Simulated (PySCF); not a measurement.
# NMR problem set

Averaged over atoms made equivalent by symmetry, fast rotation or ring inversion, a single conformation, no relativistic terms, isolated molecule. NMR shieldings at PBE0/pcSseg-1/GIAO; geometry from GFN2-xTB; PySCF.

Chemical shifts δ = σref − σ; 1H (31.72 ppm), 13C (186.93 ppm) against TMS, all at this level. Where no couplings were computed, multiplicities follow the n + 1 count of equivalent neighbours, and m marks all less simple cases (inequivalent or close neighbours, rings, F or P nearby). Acid and N–H amide carbonyl carbons lie up to 10 ppm further downfield in solution (hydrogen bonding). Shifts are as computed. Against solution values, carbons near 30 ppm lie about +3 ppm off and those near 130 ppm about +5 ppm. Of 1211 compounds with measured shifts, 218 miss one by over three times the rms of a fit or turn the order of signals round; such compounds aren't used in these exercises. OH and NH positions are gas-phase values without hydrogen bonding to other molecules.

Question: C₇H₁₂N₂. 1H NMR (400 MHz, computed): δ 7.17 (m, 1H), 6.55 (m, 1H), 3.72 (s, 3H), 2.65 (sept, 1H), 1.36 (d, 6H). 13C{1H} NMR (computed): δ 155.6 (C), 140.1 (CH), 119.0 (CH), 33.3 (CH3), 32.8 (CH), 25.9 (CH3). Give a structure.

Answer: SMILES CC(C)c1cn(C)cn1. Rings plus π bonds: 3 (1 ring in the answer). 6 carbon signals for 7 carbons: some carbons are equivalent by symmetry or fast rotation. Carbon types of the structure: 1 × C, 3 × CH, 3 × CH3, which accounts for all hydrogens. δC 155.6: substituted aromatic carbon next to a ring nitrogen. δC 140.1: aromatic CH between two ring heteroatoms. δC 119.0: aromatic CH next to a ring nitrogen. δC 32.8: sp3 CH on an aromatic ring; saturated and bonded to C and H only.

The data come from this structure; uniqueness wasn't tested.

Question: C₂H₉NO₂Si₂. 1H NMR (400 MHz, computed): δ 5.31 (s, 2H), 5.16 (s, 3H), 4.43 (br s, 1H), 1.98 (s, 3H). 13C{1H} NMR (computed): δ 178.4 (C), 24.3 (CH3). Give a structure.

Answer: `O([SiH2]NC(C)=O)[SiH3]`. The formula gives 1 degree of unsaturation (no ring in the answer). 2 carbon signals for 2 carbons: no two carbons are equivalent. Carbon types of the structure: 1 × C, 1 × CH3, leaving 6 H on heteroatoms. δC 178.4: amide carbonyl carbon; lone-pair donation from the attached heteroatom keeps it upfield of a ketone carbonyl. δC 24.3: methyl carbon α to a carbonyl; the adjacent C=O deshields it moderately. δH 4.43: hydrogen on an amide-type nitrogen; labile proton, position sensitive to the medium. δH 1.98: hydrogen on a methyl carbon α to a carbonyl; α to C=O.

This is the structure that produced the data.

Of two timed runs behind this (PBE0/pcSseg-1 NMR shielding; inputs of 16 to 21 atoms), the shorter took 26 s of wall time and the longer 2.5 min, on one thread of Intel Xeon at 2.5 GHz (where recorded). Some hosts were shared with other jobs.
